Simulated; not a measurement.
Q: Isoelectronic series with 8 electrons, all held in the configuration [He] 2s2 2p4, which need not be the ground one along the series. Method: Dirac Kohn-Sham, PBE, spin-unpolarised, spherical densities, finite nucleus; open shells fill j = l - 1/2 first; Fermi nuclear charge, rms radius of each element as measured or else 0.836 A^(1/3) + 0.57 fm; computed with a radial shooting solver on a logarithmic mesh with Libxc functionals. Total energies (hartree) and mean radii <r> (bohr):

ion     E (hartree)    2p3/2    2p1/2    2s1/2     1s1/2
O         -75.00272    1.267    1.264    1.139    0.1995
S8+      -366.29927   0.4056   0.4037   0.4514   0.09669
Cr16+    -885.86549   0.2449   0.2424   0.2795   0.06340
Ge24+   -1639.06664   0.1754   0.1722   0.2013   0.04690
Zr32+   -2634.13815   0.1365   0.1325   0.1563   0.03699
Cd40+   -3882.55276   0.1115   0.1068   0.1268   0.03034
Ba48+    -5399.7633  0.09412  0.08858   0.1059   0.02553
Gd56+    -7206.2531  0.08128  0.07491  0.09013   0.02187
Hf64+    -9329.2888  0.07139  0.06415  0.07773   0.01896
Hg72+   -11805.4211  0.06353  0.05537  0.06762   0.01657
Ra80+   -14684.0383  0.05712  0.04796  0.05914   0.01454
Rf96+   -21958.8187  0.04725  0.03582  0.04539   0.01123
Cn104+  -26605.1003  0.04337  0.03057  0.03958  0.009809

Estimate the row of Cm88+.

A: E (hartree) -18035.2887; 2p3/2 0.05178; 2p1/2 0.04154; 2s1/2 0.05183; 1s1/2 0.01279.

Cost: 14 timed runs behind this took 0.03 to 0.04 s of wall time each (median 0.03 s), on one thread (processor not recorded).
